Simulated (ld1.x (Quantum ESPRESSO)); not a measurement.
LDA (PZ) PAW dataset for sulfur (S), scalar-relativistic all-electron reference.

The input file (ld1.x (Quantum ESPRESSO) 7.5):

```
&input
   title='S', zed=16., rel=1, dft='PZ', iswitch=3,
   config='[Ne] 3s2 3p3',
   nld=2, rlderiv=1.90, eminld=-4.0, emaxld=5.0, deld=0.02
 /
 &inputp
   pseudotype=3, lpaw=.true., tm=.true., lloc=-1, rcloc=1.65,
   nlcc=.true., new_core_ps=.true., rcore=0.80,
   which_augfun='PSQ', rmatch_augfun=0.85,
   file_pseudopw='S.UPF', file_wfcaegen='ae.wfc', file_wfcncgen='nc.wfc', file_beta='beta', file_chi='chi', file_wfcusgen='us.wfc'
 /
4
3S  1  0   2.00   0.00  1.10  1.45  0.0
3S  1  0   0.00  -0.70  1.10  1.45  0.0
3P  2  1   3.00   0.00  1.60  1.75  0.0
3P  2  1   0.00  -0.35  1.60  1.75  0.0
 &test
   configts(1)='3s2 3p3'
 /
```

Command:

```bash
ld1.x < S.in > S.out
```

Resulting log (shortened: banner, matrices, multipoles, cross overlaps and the repeated all-electron block are left out):

```
Program LD1 v.7.5
     --------------------------- All-electron run ----------------------------

     S
     scalar relativistic calculation

     atomic number is 16.00
     dft =PZ   lsd =0 sic =0 latt =0  beta=0.20 tr2=1.0E-14
     Exchange-correlation= PZ
                           (   1   1   0   0   0   0   0)
     mesh =1151 r(mesh) =  99.72449 a.u. xmin = -7.00 dx = 0.01250
     1 Ry =  13.60569312 eV, c = 137.03599908

     n l     nl                  e(Ry)          e(Ha)          e(eV)
     1 0     1S 1( 2.00)      -177.0717       -88.5358     -2409.1832
     2 0     2S 1( 2.00)       -16.3544        -8.1772      -222.5125
     2 1     2P 1( 6.00)       -12.3671        -6.1835      -168.2625
     3 0     3S 1( 2.00)        -2.0310        -1.0155       -27.6328
     3 1     3P 1( 3.00)        -1.2409        -0.6205       -16.8836

     final scf error:  5.1E-15 reached in  30 iterations

     Etot =    -794.789283 Ry,    -397.394641 Ha,  -10813.659079 eV

     Ekin =     797.208285 Ry,     398.604142 Ha,   10846.571276 eV
     Encl =   -1885.559762 Ry,    -942.779881 Ha,  -25654.347490 eV
     Eh   =     341.337042 Ry,     170.668521 Ha,    4644.127046 eV
     Exc  =     -47.774847 Ry,     -23.887424 Ha,    -650.009911 eV

     normalization and overlap integrals

     s(1S/1S) =  1.000000  <r> =   0.0972  <r2> =    0.0127  r(max) =   0.0633
     s(2S/2S) =  1.000000  <r> =   0.4808  <r2> =    0.2753  r(max) =   0.3877
     s(2P/2P) =  1.000000  <r> =   0.4431  <r2> =    0.2457  r(max) =   0.3254
     s(3S/3S) =  1.000000  <r> =   1.6362  <r2> =    3.0969  r(max) =   1.3874
     s(3P/3P) =  1.000000  <r> =   1.8941  <r2> =    4.2319  r(max) =   1.5526

     ------------------------ End of All-electron run ------------------------

     --------------------- Generating PAW atomic setup --------------------

      Generating local potential from pseudized AE potential:
      Matching radius rcloc =   1.6500

      Local pseudo, rcloc= 1.653 Estimated cut-off energy=     8.66 Ry

      Computing core charge for nlcc:

       r > 0.80 : true rho core
      Core charge pseudized with two Bessel functions
      Integrated core pseudo-charge :   5.88
      Wfc-us  3S rcutus= 1.459  Estimated cut-off energy=    21.25 Ry
      Wfc-us  3S rcutus= 1.459  Estimated cut-off energy=    23.63 Ry
      Wfc-us  3P rcutus= 1.737  Estimated cut-off energy=    25.30 Ry
      Wfc-us  3P rcutus= 1.737  Estimated cut-off energy=    27.44 Ry

     Required augmentation: PSQ   radius:    0.850000

     Q pseudized with Bessel functions
     Expected ecutrho=     330.1275 due to l1=  1   l2=  1

     Estimated PAW energy =  -62.609239 Ryd

     ------------------- End of pseudopotential generation -------------------

     Computing logarithmic derivative in   1.90824
     Computing logarithmic derivative in   1.90824
     Computing the partial wave expansion
     R is outside the sphere for l=    0 j= 0.00
     R is outside the sphere for l=    0 j= 0.00
     R is outside the sphere for l=    1 j= 0.00
     R is outside the sphere for l=    1 j= 0.00

     ---------------------- Testing the pseudopotential ----------------------

     S
     scalar relativistic calculation

     atomic number is 16.00   valence charge is  6.00
     dft = SLA  PZ   NOGX NOGC   lsd =0 sic =0 latt =0  beta=0.20 tr2=1.0E-14
     mesh =1151 r(mesh) =  99.72449 xmin = -7.00 dx = 0.01250

     n l     nl             e AE (Ry)        e PS (Ry)    De AE-PS (Ry)
     1 0     3S   1( 2.00)       -2.03097       -2.03098        0.00001
     2 1     3P   1( 3.00)       -1.24092       -1.24093        0.00001

     eps = 4.6E-15  iter =  3

     Etot =    -794.789283 Ry,    -397.394641 Ha,  -10813.659079 eV
     Etotps =   -62.609266 Ry,     -31.304633 Ha,    -851.842463 eV

     Ekin =      25.639916 Ry,      12.819958 Ha,     348.848827 eV
     Encl =     -53.107311 Ry,     -26.553655 Ha,    -722.561776 eV
     Ehrt =      12.632971 Ry,       6.316486 Ha,     171.880331 eV
     Ecxc =     -47.774842 Ry,     -23.887421 Ha,    -650.009845 eV
     (Ecc =     -13.891743 Ry,      -6.945872 Ha,    -189.006793 eV)

     ---------------------- End of pseudopotential test ----------------------
```

Generation and configuration tests took about 1.2 s on one core of a shared server CPU.

Transferability test of the new file with ld1.x, input:

```
&input
   title='S', zed=16., rel=1, dft='PZ', iswitch=2,
   config='[Ne] 3s2 3p3'
 /
 &test
   file_pseudo='S.UPF', nconf=10,
   configts(1)='3s2 3p3',
   configts(2)='3s2 3p4',
   configts(3)='3s2 3p2',
   configts(4)='3s2 3p1',
   configts(5)='3s0 3p6',
   configts(6)='3s2 3p3.5',
   configts(7)='3s1 3p5',
   configts(8)='3s2 3p4.3',
   configts(9)='3s2 3p3', lsdts(9)=1,
   configts(10)='3s2 3p4', lsdts(10)=1
 /
```

```bash
ld1.x < S.test.in > S.test.out
```

Pseudopotential blocks of its output, shortened (energy terms left out):

```
     ---------------------- Testing the pseudopotential ----------------------

     n l     nl             e AE (Ry)        e PS (Ry)    De AE-PS (Ry)
     1 0     3S   1( 2.00)       -2.03097       -2.03098        0.00001
     2 1     3P   1( 3.00)       -1.24092       -1.24093        0.00001

     eps = 4.6E-15  iter =  3

     Etot =    -794.789283 Ry,    -397.394641 Ha,  -10813.659079 eV
     Etotps =   -62.609266 Ry,     -31.304633 Ha,    -851.842463 eV

     ---------------------- End of pseudopotential test ----------------------

          ---------------------- Testing the pseudopotential ----------------------

     n l     nl             e AE (Ry)        e PS (Ry)    De AE-PS (Ry)
     1 0     3S   1( 2.00)       -1.27036       -1.27029       -0.00008
     2 1     3P   1( 4.00)       -0.52273       -0.52268       -0.00005

     eps = 2.8E-15  iter =  9

     Etot =    -795.661173 Ry,    -397.830586 Ha,  -10825.521747 eV
     Etotps =   -63.481177 Ry,     -31.740588 Ha,    -863.705411 eV
     dEtot_ae =      -0.871890 Ry
     dEtot_ps =      -0.871911 Ry,   Delta E=       0.000021 Ry

     ---------------------- End of pseudopotential test ----------------------

          ---------------------- Testing the pseudopotential ----------------------

     n l     nl             e AE (Ry)        e PS (Ry)    De AE-PS (Ry)
     1 0     3S   1( 2.00)       -2.89576       -2.89643        0.00068
     2 1     3P   1( 2.00)       -2.06356       -2.06419        0.00063

     eps = 6.7E-15  iter =  8

     Etot =    -793.144886 Ry,    -396.572443 Ha,  -10791.285919 eV
     Etotps =   -60.964517 Ry,     -30.482258 Ha,    -829.464504 eV
     dEtot_ae =       1.644397 Ry
     dEtot_ps =       1.644750 Ry,   Delta E=      -0.000353 Ry

     ---------------------- End of pseudopotential test ----------------------
```

The test run then stopped with an error in new_paw_hamiltonian: “negative rho”.
